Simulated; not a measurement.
CH$_{6}$O$_{2}$Si (SMILES [SiH4].OC=O), singlet: a trajectory.

The input file, in.yaml:

```yaml
crystal:
  periodic: [false, false, false]
  atoms:
    - {symbol: Si, position_ang: [0.103080, -0.068574, -1.842323]}
    - {symbol: H, position_ang: [0.866639, -1.281490, -1.472438]}
    - {symbol: H, position_ang: [0.902522, 1.162723, -1.656996]}
    - {symbol: H, position_ang: [-1.133352, 0.011802, -1.009235]}
    - {symbol: H, position_ang: [-0.342227, -0.170707, -3.257045]}
    - {symbol: O, position_ang: [-1.045738, 0.002372, 1.879842]}
    - {symbol: C, position_ang: [0.266609, 0.096115, 2.075661]}
    - {symbol: O, position_ang: [1.093295, 0.140642, 1.211149]}
    - {symbol: H, position_ang: [-1.197507, -0.019932, 0.919302]}
    - {symbol: H, position_ang: [0.486778, 0.126949, 3.151983]}
basis:
  gaussian: {orbitals: def2-SVP}
hamiltonian: {xc: pbe0, dispersion: d4}
md: {n_steps: 40, timestep: 0.5, temperature: 200, ensemble: nve, seed: 207, initial_velocities: maxwell_boltzmann}
```

Launched with

```bash
dft run in.yaml --threads 4 --pin off --events-out ev --progress --plain --max-ram 9574MiB
```

The run's output:

```
Functional definition: PBE0
  name "PBE0"
  cite "Adamo & Barone, J. Chem. Phys. 110, 6158 (1999) doi:10.1063/1.478522"
  cite "Perdew, Burke & Ernzerhof, Phys. Rev. Lett. 77, 3865 (1996) doi:10.1103/PhysRevLett.77.3865"
  parent pbe
  parameter a = 0.25
  parameter kappa = 0.804
  parameter beta = 0.06672455060314922
  exchange = (1 - a)*pbe_x(kappa = kappa, mu = beta*pi^2/3) + a*exact_x
  correlation = pbe_c(beta = beta)
953 factors; integrals over basis functions are off by at most 7.8e-4 eV
mean field evaluation 1: about -13087.0472 eV, gradient 4.5e1 eV
mean field evaluation 2: about -13082.6316 eV, gradient 6.8e1 eV
mean field evaluation 4: about -13090.6235 eV, gradient 3.6e0 eV
mean field evaluation 8: about -13090.6702 eV, gradient 3.8e-2 eV
mean field -13090.67018384 eV, -481.0732560811 hartree, gradient 9.1e-6 eV, S^2 0.000000; 0 other end points of the search recorded, 0 dependent functions left out
the calculation of the forces begins
reference -13090.67020900 eV, -481.0732570056 hartree; 21, 21 occupied and 69, 69 virtual orbitals, 953 factors
md step     0: t =     0.00 fs  T =   200.0 K  F+E_penalty+E_count = -13090.78830634 eV  E_kin = 0.206816 eV  conserved = -13090.58149035 eV  (25 SCF iters)
md step     1: t =     0.50 fs  T =   200.5 K  F+E_penalty+E_count = -13090.78881164 eV  E_kin = 0.207298 eV  conserved = -13090.58151357 eV  (30 SCF iters)
md step     2: t =     1.00 fs  T =   197.1 K  F+E_penalty+E_count = -13090.78525970 eV  E_kin = 0.203769 eV  conserved = -13090.58149048 eV  (30 SCF iters)
md step     3: t =     1.50 fs  T =   190.1 K  F+E_penalty+E_count = -13090.77801963 eV  E_kin = 0.196586 eV  conserved = -13090.58143316 eV  (24 SCF iters)
md step     4: t =     2.00 fs  T =   180.5 K  F+E_penalty+E_count = -13090.76800232 eV  E_kin = 0.186640 eV  conserved = -13090.58136208 eV  (25 SCF iters)
md step     5: t =     2.50 fs  T =   169.3 K  F+E_penalty+E_count = -13090.75635332 eV  E_kin = 0.175059 eV  conserved = -13090.58129442 eV  (24 SCF iters)
md step     6: t =     3.00 fs  T =   157.5 K  F+E_penalty+E_count = -13090.74415781 eV  E_kin = 0.162914 eV  conserved = -13090.58124427 eV  (24 SCF iters)
md step     7: t =     3.50 fs  T =   146.0 K  F+E_penalty+E_count = -13090.73222692 eV  E_kin = 0.151011 eV  conserved = -13090.58121595 eV  (24 SCF iters)
md step     8: t =     4.00 fs  T =   135.2 K  F+E_penalty+E_count = -13090.72102961 eV  E_kin = 0.139825 eV  conserved = -13090.58120463 eV  (25 SCF iters)
md step     9: t =     4.50 fs  T =   125.3 K  F+E_penalty+E_count = -13090.71076974 eV  E_kin = 0.129571 eV  conserved = -13090.58119879 eV  (25 SCF iters)
md step    10: t =     5.00 fs  T =   116.4 K  F+E_penalty+E_count = -13090.70156439 eV  E_kin = 0.120378 eV  conserved = -13090.58118660 eV  (26 SCF iters)
md step    11: t =     5.50 fs  T =   108.8 K  F+E_penalty+E_count = -13090.69362417 eV  E_kin = 0.112461 eV  conserved = -13090.58116356 eV  (25 SCF iters)
md step    12: t =     6.00 fs  T =   102.7 K  F+E_penalty+E_count = -13090.68731556 eV  E_kin = 0.106178 eV  conserved = -13090.58113785 eV  (25 SCF iters)
md step    13: t =     6.50 fs  T =    98.5 K  F+E_penalty+E_count = -13090.68303071 eV  E_kin = 0.101903 eV  conserved = -13090.58112759 eV  (25 SCF iters)
md step    14: t =     7.00 fs  T =    96.5 K  F+E_penalty+E_count = -13090.68091251 eV  E_kin = 0.099763 eV  conserved = -13090.58114903 eV  (25 SCF iters)
md step    15: t =     7.50 fs  T =    96.1 K  F+E_penalty+E_count = -13090.68061264 eV  E_kin = 0.099409 eV  conserved = -13090.58120323 eV  (25 SCF iters)
md step    16: t =     8.00 fs  T =    96.7 K  F+E_penalty+E_count = -13090.68128173 eV  E_kin = 0.100010 eV  conserved = -13090.58127158 eV  (24 SCF iters)
md step    17: t =     8.50 fs  T =    97.2 K  F+E_penalty+E_count = -13090.68185466 eV  E_kin = 0.100531 eV  conserved = -13090.58132415 eV  (24 SCF iters)
md step    18: t =     9.00 fs  T =    96.9 K  F+E_penalty+E_count = -13090.68149820 eV  E_kin = 0.100159 eV  conserved = -13090.58133951 eV  (25 SCF iters)
md step    19: t =     9.50 fs  T =    95.4 K  F+E_penalty+E_count = -13090.67996400 eV  E_kin = 0.098653 eV  conserved = -13090.58131091 eV  (27 SCF iters)
md step    20: t =    10.00 fs  T =    93.3 K  F+E_penalty+E_count = -13090.67768682 eV  E_kin = 0.096436 eV  conserved = -13090.58125082 eV  (24 SCF iters)
md step    21: t =    10.50 fs  T =    91.3 K  F+E_penalty+E_count = -13090.67559711 eV  E_kin = 0.094415 eV  conserved = -13090.58118202 eV  (25 SCF iters)
md step    22: t =    11.00 fs  T =    90.6 K  F+E_penalty+E_count = -13090.67476900 eV  E_kin = 0.093642 eV  conserved = -13090.58112741 eV  (25 SCF iters)
md step    23: t =    11.50 fs  T =    91.8 K  F+E_penalty+E_count = -13090.67605785 eV  E_kin = 0.094955 eV  conserved = -13090.58110308 eV  (24 SCF iters)
md step    24: t =    12.00 fs  T =    95.5 K  F+E_penalty+E_count = -13090.67984427 eV  E_kin = 0.098729 eV  conserved = -13090.58111484 eV  (24 SCF iters)
md step    25: t =    12.50 fs  T =   101.3 K  F+E_penalty+E_count = -13090.68594289 eV  E_kin = 0.104785 eV  conserved = -13090.58115739 eV  (24 SCF iters)
md step    26: t =    13.00 fs  T =   108.8 K  F+E_penalty+E_count = -13090.69368576 eV  E_kin = 0.112469 eV  conserved = -13090.58121669 eV  (25 SCF iters)
md step    27: t =    13.50 fs  T =   116.9 K  F+E_penalty+E_count = -13090.70214843 eV  E_kin = 0.120875 eV  conserved = -13090.58127330 eV  (25 SCF iters)
md step    28: t =    14.00 fs  T =   124.9 K  F+E_penalty+E_count = -13090.71045276 eV  E_kin = 0.129143 eV  conserved = -13090.58130978 eV  (25 SCF iters)
md step    29: t =    14.50 fs  T =   132.2 K  F+E_penalty+E_count = -13090.71803461 eV  E_kin = 0.136716 eV  conserved = -13090.58131882 eV  (26 SCF iters)
md step    30: t =    15.00 fs  T =   138.7 K  F+E_penalty+E_count = -13090.72475115 eV  E_kin = 0.143443 eV  conserved = -13090.58130817 eV  (25 SCF iters)
md step    31: t =    15.50 fs  T =   144.5 K  F+E_penalty+E_count = -13090.73075442 eV  E_kin = 0.149456 eV  conserved = -13090.58129804 eV  (24 SCF iters)
md step    32: t =    16.00 fs  T =   149.8 K  F+E_penalty+E_count = -13090.73618165 eV  E_kin = 0.154873 eV  conserved = -13090.58130880 eV  (25 SCF iters)
md step    33: t =    16.50 fs  T =   154.2 K  F+E_penalty+E_count = -13090.74084941 eV  E_kin = 0.159503 eV  conserved = -13090.58134646 eV  (25 SCF iters)
md step    34: t =    17.00 fs  T =   157.4 K  F+E_penalty+E_count = -13090.74416810 eV  E_kin = 0.162771 eV  conserved = -13090.58139721 eV  (25 SCF iters)
md step    35: t =    17.50 fs  T =   158.5 K  F+E_penalty+E_count = -13090.74536084 eV  E_kin = 0.163927 eV  conserved = -13090.58143380 eV  (25 SCF iters)
md step    36: t =    18.00 fs  T =   157.1 K  F+E_penalty+E_count = -13090.74387514 eV  E_kin = 0.162443 eV  conserved = -13090.58143225 eV  (25 SCF iters)
md step    37: t =    18.50 fs  T =   153.1 K  F+E_penalty+E_count = -13090.73974824 eV  E_kin = 0.158363 eV  conserved = -13090.58138517 eV  (25 SCF iters)
md step    38: t =    19.00 fs  T =   147.4 K  F+E_penalty+E_count = -13090.73372800 eV  E_kin = 0.152424 eV  conserved = -13090.58130403 eV  (24 SCF iters)
md step    39: t =    19.50 fs  T =   141.1 K  F+E_penalty+E_count = -13090.72709653 eV  E_kin = 0.145882 eV  conserved = -13090.58121403 eV  (25 SCF iters)
md step    40: t =    20.00 fs  T =   135.5 K  F+E_penalty+E_count = -13090.72127596 eV  E_kin = 0.140132 eV  conserved = -13090.58114435 eV  (26 SCF iters)
Total energy: -13090.72130125 eV, -481.0751346113 hartree
Atom 0 at     0.118891    -0.074009    -1.809424 Å, force    -0.287049    -0.007175    -0.356605 eV/Å
Atom 1 at     0.693929    -1.462955    -1.745590 Å, force    -0.058889     0.269492     0.162139 eV/Å
Atom 2 at     1.109751     0.991001    -1.445867 Å, force    -0.177891    -0.185026    -0.167159 eV/Å
Atom 3 at    -1.101031     0.027049    -0.903302 Å, force     0.300925    -0.051463    -0.244448 eV/Å
Atom 4 at    -0.399706     0.102990    -3.238579 Å, force     0.209232     0.037967     0.552531 eV/Å
Atom 5 at    -1.033827    -0.020147     1.889237 Å, force    -0.611414    -0.079737    -0.653121 eV/Å
Atom 6 at     0.266726     0.119784     2.054929 Å, force    -0.559851     0.147815    -0.162139 eV/Å
Atom 7 at     1.053970     0.154829     1.157440 Å, force     0.694410    -0.065846    -0.117262 eV/Å
Atom 8 at    -1.193436    -0.057119     0.913595 Å, force     0.044308    -0.041993     0.624383 eV/Å
Atom 9 at     0.466540     0.230013     3.129048 Å, force     0.446221    -0.024035     0.361681 eV/Å
Dipole moment:    -0.180137     0.003730     0.124562 e Å

[the SCF lines of later steps are left out]
```

The lines “mean field evaluation” count trial sets of orbitals through the whole run, from several starts and some on an approximate energy, so they need not fall steadily or lie above the final value.

Hardware: 4 CPU threads of an AMD EPYC 7R43, shared host. Wall time about 48 s.
